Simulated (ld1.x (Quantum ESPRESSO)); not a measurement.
# mercury (Hg): excitation energies, all-electron against TM

ld1.x (Quantum ESPRESSO) 7.5 input, shortened:

```
&input
   title='Hg', zed=80., rel=2, dft='PBE', iswitch=3,
   config='[Xe] 4f14 5d10 6s1.5 6p0.5', rel_dist='average'
 /
 &inputp
   pseudotype=2, tm=.true., lloc=2,
   nlcc=.true., rcore=0.40
 /
4
5S  1  0   2.00   0.00  1.55  1.55  0.0
5P  2  1   6.00   0.00  1.20  1.20  0.0
4F  4  3  14.00   0.00  0.80  0.80  0.0
5D  3  2  10.00   0.00  2.25  2.25  0.0
 &test
   configts(1)='4f14 5s2 5p6 5d10 6s1.5 6p0.5'
 /
```

Open shells are filled in proportion to 2j + 1 (rel_dist='average').

Occupied shells without a wave of their own: 6p, 6s. They enter only through the test configuration that unscreens the potential, and ld1.x also counts them in the model core charge.

Energies are relative to the spin-unpolarised reference configuration 4f14 5s2 5p6 5d10 6s1.5 6p0.5; without spin polarisation the order of configurations can differ from experiment. Not all tests gave a result: 3 of 7 tests not solved or not reliable. Left out of the table: 4f14 5s2 5p6 5d10 6s2 6p0 (solver errors, printed error -384 meV); 4f14 5s2 5p6 5d10 6s1.5 6p0 (solver errors, printed error -8.1 meV); 4f14 5s2 5p6 5d9 6s0 6p0 (solver errors, printed error +1.6 eV). The d channel is local and has no spin–orbit splitting in the pseudo-atom. The frozen-core shift is the all-electron ΔE with the core orbitals held at their reference shape minus the fully relaxed ΔE.

ld1.x takes every shell without a wave as core, so the model core holds the 6p, 6s electrons as well and exchange and correlation see them twice. This cancels in the reference configuration, but the file is broken for other ones, and its errors say nothing about a proper core correction.

```csv
valence configuration,charge,ΔE all-electron (eV),error AE − PS (meV),frozen-core shift (meV)
4f14 5s2 5p6 5d10 6s1 6p0,+1,7.785,+412,+0.1
4f14 5s2 5p6 5d10 6s0 6p0,+2,26.770,+1366,n/a
4f14 5s2 5p6 5d10 6s0 6p1,+1,15.094,+1371,+0.1
4f14 5s2 5p5 5d10 6s2 6p0,+1,71.625,-567,n/a
```

Levels in the configuration 4f14 5s2 5p6 5d10 6s0 6p1:

```tsv
level	all-electron (eV)	pseudo (eV)
4f j=5/2	-108.806	-108.597
4f j=7/2	-104.613	-104.407
5s j=1/2	-128.790	-128.465
5p j=1/2	-90.802	-90.449
5p j=3/2	-72.557	-72.199
5d j=3/2	-21.724	-20.255
5d j=5/2	-19.827	-20.255
6p j=1/2	-9.336	-9.375
6p j=3/2	-8.035	-7.911
```

A Bessel basis up to 400 Ry misses an occupied level by 0.34 Ry, so cutoffs and ghosts were not judged. The potential misses its own reference levels by up to 1.1 eV, so it is not fit for use.

Time and hardware: the run behind this took 4.5 s of wall time on one thread (processor not recorded).
